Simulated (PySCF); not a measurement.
## L and K shells in Cu(AsH3)(SMe)

Species: Cu(AsH3)(SMe), CH6AsCuS (singlet state).
Cartesian coordinates in Å at the PBE0-D3(BJ)/def2-SVP level; atoms count from 1:
```
atom  x, y, z in Å
Cu1    0.2991   -0.7350    0.1228
As2    0.3328   -0.8066    2.4157
H3     1.0598    0.2611    3.2023
H4     0.9336   -1.9985    3.1240
H5    -0.9598   -0.7579    3.1997
S6     0.3085   -0.7417   -2.0270
C7    -0.3570    0.9137   -2.4252
H8    -1.3803    1.0569   -2.0463
H9    -0.3907    1.0060   -3.5213
H10    0.2787    1.7253   -2.0403
```

Method used: delta-SCF UKS SCAN, pcX-2 on the ionised atom (unc-x2c-TZVPall on a metal), pcseg-1 elsewhere, spin-free X2C in PySCF 2.14.0. These are vertical core ionisation energies against the vacuum level, from separate self-consistent calculations with and without the core hole. Spin–orbit coupling isn't in the SCF: each 2p doublet comes from a relaxed spin-free hole plus a matrix of the shell (mean-field spin–orbit coupling and the ground-state 2p splitting), with 2p3/2 averaged over its two sublevels. The splitting includes the ligand field, and 2p3/2 is the mean of two sublevels.

Problem. Give the 2p3/2 and 2p1/2 binding energies and the splitting.

Solution. 
```json
{"atom": "Cu1", "environment": "copper bonded to As and S", "2p3/2 (eV)": "937.97", "2p1/2 (eV)": "958.62", "splitting (eV)": "20.65", "mean of the shell (eV)": "944.85"}
```

Problem. And the 1s levels of the other atoms?

Solution. C7 (carbon bonded to S and 3 H) 290.23 eV; S6 (sulfur bonded to C and Cu) 2474.81 eV.

Not every level is listed. No level of arsenic is listed. Satellites of the metal's 2p lines aren't described. Isolated species at its PBE0-D3(BJ)/def2-SVP geometry, gas phase. Metal 2p energies of this one-determinant scheme are less reliable than its 1s energies.

Cost: the PySCF run behind this (10 atoms in its input) needed 29 s (wall time) on one thread of Arm Neoverse V1, with a peak memory of 0.54 GiB. The host was shared with other jobs, which can slow a run.
